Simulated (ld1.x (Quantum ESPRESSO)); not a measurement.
rhodium: what ld1.x (Quantum ESPRESSO) 7.5 does with a changed input

Command:

```bash
ld1.x < Rh.in > Rh.out
```

Input:

```
&input
   title='Rh', zed=45., rel=1, dft='PBE', iswitch=3,
   config='[Ne] 4d8 5s1 5p0',
   nld=3, rlderiv=2.65, eminld=-6.0, emaxld=5.0, deld=0.02
 /
 &inputp
   pseudotype=3, lpaw=.true., tm=.true., lloc=-2, rcloc=1.45,
   nlcc=.true., new_core_ps=.true., rcore=1.50,
   which_augfun='BESSEL', rmatch_augfun=0.90,
   file_pseudopw='Rh.UPF', file_wfcaegen='ae.wfc', file_wfcncgen='nc.wfc', file_beta='beta', file_chi='chi', file_wfcusgen='us.wfc'
 /
6
5S  1  0   1.00   0.00  2.00  2.45  0.0
5S  1  0   0.00   3.40  2.00  2.45  0.0
4P  2  1   6.00   0.00  1.50  1.90  0.0
5P  3  1   0.00   0.00  1.50  1.90  0.0
4D  3  2   8.00   0.00  1.20  1.65  0.0
4D  3  2   0.00   4.45  1.20  1.65  0.0
 &test
   configts(1)='4p6 4d8 5s1 5p0'
 /
```

Output:

```
Program LD1 v.7.5

 %%%%%%%%%%%%%%%%%%%%%%%%%%%%%%%%%%%%%%%%%%%%%%%%%%%%%%%%%%%%%%%%%%%%%%%%%%%%%%
     Error in routine ld1_setup (1):
     all electron wfc corresponding to pseudo-state 4P not found
 %%%%%%%%%%%%%%%%%%%%%%%%%%%%%%%%%%%%%%%%%%%%%%%%%%%%%%%%%%%%%%%%%%%%%%%%%%%%%%

     stopping ...
```

Task: This input was made by a single change from one that runs to its end. What was changed?

Result: The change: core typed as [Ne] in place of [Kr]. The program refuses the input: "ld1_setup: all electron wfc corresponding to pseudo-state 4P not found".
